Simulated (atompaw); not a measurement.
## Logarithmic derivatives: protactinium, PAW (atompaw)

* Element: protactinium
* Generator: atompaw 4.2.0.5
* Type: PAW
* Functional: PBE
* Relativity: scalar-relativistic
* Frozen core: [Xe] 4f14 5d10 6s2
* Valence charge: 11
* Reference configuration: 5f2 6p6 6d1 7s2 7p0
* Partial waves: 7s (bound): rc 3.00 bohr; 7s channel at 3.2 Ry: rc 3.00 bohr; 6p (bound): rc 3.00 bohr; 7p (bound, empty): rc 3.00 bohr; 6d (bound): rc 2.95 bohr; 6d channel at 3.45 Ry: rc 3.00 bohr; 5f (bound): rc 3.00 bohr; 5f channel at 0.3 Ry: rc 3.00 bohr
* Local potential: vpsmatchnc scheme with l = 4 at 1 Ry, radius 2.90 bohr
* Core correction: smooth core density matched at 1.95 bohr
* Augmentation charge: sinc compensation charge, radius 2.15 bohr; PAW radius 3.00 bohr; waves and projectors: custom polynom gramschmidtortho

The phase is arctan(r·u′/u) with u = r·R(r), unwrapped; energies in Ry, scanned from -4 to 5 Ry. A pole is an energy at which the radial function vanishes at the test radius. The pseudo phase is shifted by a multiple of π to meet the all-electron one at the reference energy, and phase errors are pseudo minus all-electron; the curves can meet again beyond the range given. Levels narrower than the energy grid can be missing from the lists of poles.

```tsv
channel	radius (bohr)	reference energy (Ry)	poles, all-electron	poles, pseudo	unbroken range about the reference energy with phases within 0.05 rad	phase error 1 Ry above the reference energy (rad)
s	3.01	-0.31	-3.29, 2.65	2.61, 2.93	-2.9 to 2.9	-0.010
p	3.01	-0.09	-1.37, 4.44	-1.37, 3.55	below 3.3	-0.005
d	3.01	-0.17	0.94	0.94	the whole range	-0.001
f	3.01	-0.17	-0.02, 4.03	-0.02, 4.59	below 1.6	+0.001
```

Note: ghost state, extra bound levels that the all-electron valence spectrum of the same l lacks: s at -89.7 eV. A true bound ghost makes a file unfit for plane-wave use.

Phases in the p channel:

| E (Ry) | all-electron | pseudo |
| --- | --- | --- |
| -4.00 | 1.376 | 1.376 |
| -3.52 | 1.355 | 1.354 |
| -3.04 | 1.321 | 1.321 |
| -2.56 | 1.254 | 1.254 |
| -2.08 | 0.995 | 0.995 |
| -1.60 | -1.354 | -1.354 |
| -1.12 | -1.664 | -1.665 |
| -0.64 | -1.760 | -1.760 |
| -0.16 | -1.844 | -1.844 |
| 0.32 | -1.963 | -1.963 |
| 0.80 | -2.212 | -2.215 |
| 1.28 | -2.959 | -2.987 |
| 1.76 | -4.007 | -4.044 |
| 2.24 | -4.381 | -4.410 |
| 2.72 | -4.528 | -4.559 |
| 3.20 | -4.606 | -4.650 |
| 3.68 | -4.657 | -4.743 |
| 4.16 | -4.694 | -5.379 |
| 4.64 | -4.725 | -7.715 |

Time and hardware: the atompaw run behind this took 17 s on one thread (processor not recorded).
